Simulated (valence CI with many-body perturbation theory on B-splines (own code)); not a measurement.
## Sensitivity of CI+MBPT for Fl CIX

Calculated by valence CI with perturbative core correlation (CI+MBPT): four valence electrons over a frozen Dirac-Fock core [He], radial functions for each j: 6 s, 6 p, 5 d, 3 f, 1 g, with the one-electron correlation potential Σ1 (screened to all orders), the two-electron term Σ2, the three-electron term Σ3, Breit, model QED; selected single and double excitations, second order for the rest, scaled by the run's own slope (own B-spline code, finite nucleus).

No measured spectrum was set against this ion. As an estimate, large intervals hold to a few tenths of a per cent, small ones and those within an open d or f shell to about a per cent. The start configuration was taken from a lighter ion of the sequence.

The reference run has the lowest level (2s^2 2p1/2^2) J=0 and an ionisation energy of 55274.0 eV. Its largest variational space holds 7266 state functions.

Levels are named by their leading jj configuration (3d3/2^4 stands for four electrons in 3d with j = 3/2), which in mixed levels can hold well under half, so a name can repeat and another be missing. Letters in brackets count levels of one name in rising energy.

Changed runs:
A. correlating orbitals by l 3 3 3 2 1 → 3 2 3 0 0; natural orbitals for correlation on → off
B. correlating orbitals by l 3 3 3 2 1 → 4 4 0 0 0
C. factor on the speed of light 1 → 10; QED terms on → off
D. logarithmic knot step 0.27 → 0.8 (bad on purpose)

Excitation energies of the reference run in × 10³ cm⁻¹, and shifts in cm⁻¹:

```csv
Level,Reference,A,B,C,D
(2s^2 2p1/2 2p3/2) J=1,100214,-33413,-2648,-99851573,+2691
(2s^2 2p1/2 2p3/2) J=2,100274,-33241,-1344,-99688072,+2693
(2s 2p1/2^2 2p3/2) J=2,104427,-26831,-476,-102138445,-1221
(2s 2p1/2^2 2p3/2) J=1,105816,-22045,+5604,-102127398,-1213
(2s^2 2p3/2^2) J=2,201688,-51271,-3120,-200481791,+5329
(2s^2 2p3/2^2) J=0,202694,-48283,-2368,-200883138,+5342
(2s 2p1/2 2p3/2^2) J=2 [a],204573,-52244,-5571,-200875713,+1467
(2s 2p1/2 2p3/2^2) J=3,204839,-52586,-1827,-200996393,+1473
(2s 2p1/2 2p3/2^2) J=0,206205,-44696,-121,-201841717,+1484
(2s 2p1/2 2p3/2^2) J=2 [b],206459,-46441,+4046,,+1483
(2s 2p1/2 2p3/2^2) J=1 [a],206498,-47765,+2380,-202089655,+1485
(2s 2p1/2 2p3/2^2) J=1 [b],206517,-46952,+2054,-201359277,+1488
Ionisation energy (eV),55274.0,-6.3,-1.2,-13858.7,+0.32
```

A blank means that the level has no clear partner in that run.

Timing: 5 timed runs behind this needed 2.9 to 16 s of wall time each (median 3.7 s), on one thread of Arm Neoverse V2. The hosts were shared with other jobs.
